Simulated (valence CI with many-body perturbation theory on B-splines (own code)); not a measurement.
**Ts XXXVII: E2, M1 decay**

Method: relativistic CI+MBPT: three valence electrons over a frozen Dirac-Fock core [Xe] 4f14 5d10, a basis of 7 s, 7 p, 7 d, 7 f, 4 g, 2 h functions for each j, with the one-electron correlation potential Σ1 (screened to all orders), the two-electron term Σ2, the three-electron term Σ3, Breit, model QED; selected single and double excitations, second order for the rest, scaled by the run's own slope (own B-spline code, finite nucleus).

No measured spectrum was set against this ion. As an estimate, large intervals hold to a few tenths of a per cent, small ones and those within an open d or f shell to about a per cent. Excitations out of the core, of the other parity, are not computed and may begin above about 180 eV (a cautious bound); beyond it only levels of the ground parity were kept, without lifetimes. The start configuration was taken from a lighter ion of the sequence.

Lines 51 to 100 of 120 in falling wavelength, among levels below 1453200 cm⁻¹, chosen from the decays that carry over 1 % of a level's rate. Wavelengths and rates use the calculated energies. Electric multipoles are in the length gauge, E1 and E2 with the static RPA response of the core. Weak lines are less certain than strong ones. Lines between different terms over intervals too small for the method are left out, as are lines whose strength nearly cancels. Branching is blank where the lifetime is uncertain.

Levels are named by their leading jj configuration (3d3/2^4 stands for four electrons in 3d with j = 3/2), which in mixed levels can hold well under half, so a name can repeat and another be missing. Letters in brackets count levels of one name in rising energy.

| λ vac (Å) | Upper | Lower | Type | A (s⁻¹) | Branch % |
| --- | --- | --- | --- | --- | --- |
| 1069 | (5f5/2 5f7/2^2) J=1/2 | (5f5/2^2 5f7/2) J=3/2 [b] | M1 | 1.33e+04 | 81.5 |
| 1068 | (5f5/2 5f7/2^2) J=1/2 | (5f5/2^2 5f7/2) J=1/2 | M1 | 1.67e+03 | 10.3 |
| 1055 | (5f5/2 5f7/2^2) J=7/2 [a] | (5f5/2^2 5f7/2) J=7/2 [a] | M1 | 5.30e+03 | 21.9 |
| 1050 | (5f5/2 5f7/2^2) J=5/2 [c] | (5f5/2 5f7/2^2) J=3/2 [a] | M1 | 2.92e+02 | 1.3 |
| 1050 | (5f5/2 5f7/2^2) J=5/2 [a] | (5f5/2^2 5f7/2) J=7/2 [b] | M1 | 2.80e+03 | 16.6 |
| 1047 | (5f5/2 5f7/2^2) J=9/2 [b] | (5f5/2^2 5f7/2) J=7/2 [b] | M1 | 1.66e+04 | 69.1 |
| 1047 | (5f5/2 5f7/2^2) J=15/2 | (5f5/2^2 5f7/2) J=13/2 | M1 | 8.39e+03 | 55.1 |
| 1045 | (5f5/2 5f7/2^2) J=13/2 [b] | (5f5/2^2 5f7/2) J=11/2 [b] | M1 | 3.95e+03 | 41.8 |
| 1041 | (5f5/2 5f7/2^2) J=11/2 [a] | (5f5/2^2 5f7/2) J=13/2 | M1 | 1.10e+03 | 6.7 |
| 1026 | (5f5/2 5f7/2^2) J=7/2 [a] | (5f5/2^2 5f7/2) J=5/2 [a] | M1 | 1.60e+04 | 65.8 |
| 999.7 | (5f5/2 5f7/2^2) J=3/2 [a] | (5f5/2^2 5f7/2) J=3/2 [a] | M1 | 2.11e+04 | 80.2 |
| 992.5 | (5f5/2 5f7/2^2) J=3/2 [a] | (5f5/2^2 5f7/2) J=5/2 [a] | M1 | 3.14e+03 | 11.9 |
| 976.2 | (5f5/2 5f7/2^2) J=3/2 [b] | (5f5/2^2 5f7/2) J=3/2 [b] | M1 | 6.93e+03 | 23.3 |
| 976.0 | (5f5/2 5f7/2^2) J=9/2 [a] | (5f5/2^2 5f7/2) J=9/2 [a] | M1 | 1.85e+04 | 65.4 |
| 974.9 | (5f5/2 5f7/2^2) J=3/2 [b] | (5f5/2^2 5f7/2) J=1/2 | M1 | 1.39e+04 | 46.7 |
| 974.0 | (5f7/2^3) J=9/2 | (5f5/2 5f7/2^2) J=7/2 [a] | M1 | 1.40e+04 | 39.3 |
| 972.5 | (5f5/2 5f7/2^2) J=13/2 [a] | (5f5/2^2 5f7/2) J=11/2 [a] | M1 | 3.10e+04 | 91.6 |
| 968.1 | (5f5/2 5f7/2^2) J=3/2 [b] | (5f5/2^2 5f7/2) J=5/2 [b] | M1 | 3.98e+03 | 13.4 |
| 944.5 | (5f5/2^2 5f7/2) J=9/2 [a] | (5f5/2^3) J=9/2 | M1 | 1.27e+04 | 99.7 |
| 938.5 | (5f5/2 5f7/2^2) J=13/2 [b] | (5f5/2^2 5f7/2) J=15/2 | M1 | 1.31e+03 | 13.9 |
| 926.6 | (5f5/2 5f7/2^2) J=5/2 [b] | (5f5/2^2 5f7/2) J=3/2 [b] | M1 | 6.48e+03 | 17.9 |
| 925.9 | (5f5/2 5f7/2^2) J=7/2 [a] | (5f5/2^2 5f7/2) J=9/2 [a] | M1 | 4.05e+02 | 1.7 |
| 924.3 | (5f5/2 5f7/2^2) J=11/2 [a] | (5f5/2^2 5f7/2) J=9/2 [a] | M1 | 1.06e+04 | 64.2 |
| 924.1 | (5f7/2^3) J=9/2 | (5f5/2 5f7/2^2) J=9/2 [a] | M1 | 1.43e+04 | 40.1 |
| 923.3 | (5f5/2 5f7/2^2) J=5/2 [a] | (5f5/2^2 5f7/2) J=7/2 [a] | M1 | 4.30e+03 | 25.6 |
| 920.8 | (5f5/2 5f7/2^2) J=9/2 [b] | (5f5/2^2 5f7/2) J=7/2 [a] | M1 | 2.34e+03 | 9.8 |
| 919.3 | (5f5/2 5f7/2^2) J=5/2 [b] | (5f5/2^2 5f7/2) J=5/2 [b] | M1 | 1.43e+04 | 39.5 |
| 906.9 | (5f5/2 5f7/2^2) J=5/2 [a] | (5f5/2^2 5f7/2) J=3/2 [a] | M1 | 5.77e+03 | 34.3 |
| 904.0 | (5f5/2^2 5f7/2) J=5/2 [b] | (5f5/2^3) J=3/2 | M1 | 5.52e+03 | 41.8 |
| 903.5 | (5f7/2^3) J=15/2 | (5f5/2 5f7/2^2) J=13/2 [a] | M1 | 2.49e+04 |  |
| 901.0 | (5f5/2 5f7/2^2) J=5/2 [a] | (5f5/2^2 5f7/2) J=5/2 [a] | M1 | 1.93e+03 | 11.5 |
| 900.5 | (5f5/2 5f7/2^2) J=17/2 | (5f5/2^2 5f7/2) J=15/2 | M1 | 8.48e+03 | 98.3 |
| 898.2 | (5f5/2^2 5f7/2) J=1/2 | (5f5/2^3) J=3/2 | M1 | 9.73e+03 | 99.0 |
| 897.1 | (5f5/2^2 5f7/2) J=3/2 [b] | (5f5/2^3) J=3/2 | M1 | 1.53e+02 | 3.3 |
| 887.8 | (5f5/2 5f7/2^2) J=5/2 [c] | (5f5/2^2 5f7/2) J=7/2 [c] | M1 | 1.16e+04 | 52.1 |
| 878.6 | (5f5/2 5f7/2^2) J=9/2 [c] | (5f5/2^2 5f7/2) J=9/2 [b] | M1 | 3.73e+03 | 32.1 |
| 854.9 | (5f5/2 5f7/2^2) J=5/2 [b] | (5f5/2^2 5f7/2) J=7/2 [b] | M1 | 5.49e+03 | 15.2 |
| 852.9 | (5f5/2 5f7/2^2) J=7/2 [b] | (5f5/2^2 5f7/2) J=5/2 [b] | M1 | 1.29e+04 | 72.0 |
| 850.4 | (5f5/2 5f7/2^2) J=1/2 | (5f5/2^2 5f7/2) J=3/2 [a] | M1 | 1.19e+03 | 7.3 |
| 847.7 | (5f5/2^2 5f7/2) J=13/2 | (5f5/2^3) J=9/2 | E2 | 3.13e+00 | 1.0 |
| 844.1 | (5f5/2 5f7/2^2) J=11/2 [b] | (5f5/2^2 5f7/2) J=13/2 | M1 | 1.41e+03 | 10.5 |
| 842.9 | (5f5/2 5f7/2^2) J=9/2 [a] | (5f5/2^2 5f7/2) J=11/2 [a] | M1 | 3.07e+03 | 10.9 |
| 839.3 | (5f5/2^2 5f7/2) J=7/2 [a] | (5f5/2^3) J=9/2 | M1 | 3.09e+03 | 86.4 |
| 822.6 | (5f5/2 5f7/2^2) J=13/2 [b] | (5f5/2^2 5f7/2) J=13/2 | M1 | 3.92e+03 | 41.5 |
| 806.9 | (5f5/2 5f7/2^2) J=7/2 [c] | (5f5/2^2 5f7/2) J=9/2 [b] | M1 | 8.12e+03 | 44.4 |
| 804.0 | (5f5/2 5f7/2^2) J=11/2 [a] | (5f5/2^2 5f7/2) J=11/2 [a] | M1 | 3.73e+03 | 22.6 |
| 799.7 | (5f5/2 5f7/2^2) J=9/2 [c] | (5f5/2^2 5f7/2) J=11/2 [b] | M1 | 4.96e+03 | 42.8 |
| 797.2 | (5f5/2 5f7/2^2) J=7/2 [b] | (5f5/2^2 5f7/2) J=7/2 [b] | M1 | 1.31e+03 | 7.3 |
| 785.9 | (5f5/2 5f7/2^2) J=3/2 [b] | (5f5/2^2 5f7/2) J=5/2 [a] | M1 | 4.72e+03 | 15.9 |
| 769.0 | (5f5/2 5f7/2^2) J=5/2 [b] | (5f5/2^2 5f7/2) J=7/2 [a] | M1 | 4.56e+03 | 12.6 |

Timing: the run behind this took 1.7 min (wall time) on one thread of Intel Xeon at 2.3 GHz. The host was shared, so the time is rough.
